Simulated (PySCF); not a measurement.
From one molecule to another.

First species: C5H11ClOSi2.
Atom-mapped SMILES: `[CH3:1][CH2:2][C:3]([C:4](=[O:5])[Cl:6])=[C:7]([SiH3:8])[SiH3:9]` (hydrogens: H10, H11, H12 on C1; H13, H14 on C2; H15, H16, H17 on Si8; H18, H19, H20 on Si9)

Second species: C5H12Al2O2.
SMILES: `CC#[C][AlH-]1[O+](C)[AlH2-][O+]1C`

Levels: CAM-B3LYP/def2-SVPD for dipole moment, HOMO energy, LUMO energy, HOMO–LUMO gap, static isotropic polarisability and electronic spatial extent ⟨r²⟩ about the centre of nuclear charge; TDDFT CAM-B3LYP/def2-SVPD for lowest singlet excitation; TDA CAM-B3LYP/def2-SVPD for lowest triplet excitation (Tamm–Dancoff); PBE0-D3(BJ)/def2-SVP for rotational constant A and rotational constant C. Geometries: PBE0-D3(BJ)/def2-SVP. Each species is one conformer at its optimised geometry, gas phase, non-relativistic unless stated. Electronic properties by PySCF.

The conformers computed, where there is a choice (atom-mapped SMILES and torsion angles):
- `[CH3:1][CH2:2][C:3]([C:4](=[O:5])[Cl:6])=[C:7]([SiH3:8])[SiH3:9]`: C1–C2–C3–C4 -81°, C2–C3–C4–O5 177°

(1) Which of the two has the higher rotational constant C, and by how much?

(2) Which of the two has the higher static isotropic polarisability, and by how much?

(3) Which of the two has the higher HOMO–LUMO gap, and by how much?

(4) Which of the two has the higher dipole moment, and by how much?

(5) Which of the two has the higher LUMO energy, and by how much?

(6) Which of the two has the higher T1 energy, and by how much?

(7) Which has the higher HOMO energy?

(8) Which has the higher S1 energy?

Results:

(1) The second: 0.558 GHz against 0.492 GHz, a difference of 0.066 GHz.

(2) The first: 134.7 au against 118.2 au, a difference of 16.5 au.

(3) The second: 9.12 eV against 7.85 eV, a difference of 1.27 eV.

(4) The first: 2.70 D against 1.59 D, a difference of 1.11 D.

(5) The second: 0.43 eV against -1.68 eV, a difference of 2.11 eV.

(6) The second: 4.78 eV against 3.11 eV, a difference of 1.67 eV.

(7) The second: -8.69 eV against -9.53 eV, a difference of 0.84 eV.

(8) The second: 5.56 eV against 4.32 eV, a difference of 1.24 eV.

On the first: S1 lies 3.53 eV below the HOMO–LUMO gap; its leading configuration is HOMO−1→LUMO, weight 0.81. The polarisability is 19.96 Å³ as a volume (1 au = 0.148185 Å³), or 1.43 au for each of the 94 electrons.

On the second: No computed singlet falls in the visible range (750 to 380 nm, 1.65 to 3.26 eV); S1 lies 2.30 eV above its blue end.

Wall times with 20 to 21 atoms in the input: PBE0-D3(BJ)/def2-SVP geometry optimisation (2 runs), 5 to 20 min each; TDDFT CAM-B3LYP/def2-SVPD (2 runs), 21 to 32 min each. They ran on one thread of Intel Xeon at 2.5 GHz (where recorded). The times give a sense of scale, and aren't a controlled comparison. Some hosts were shared, so the times are rough.
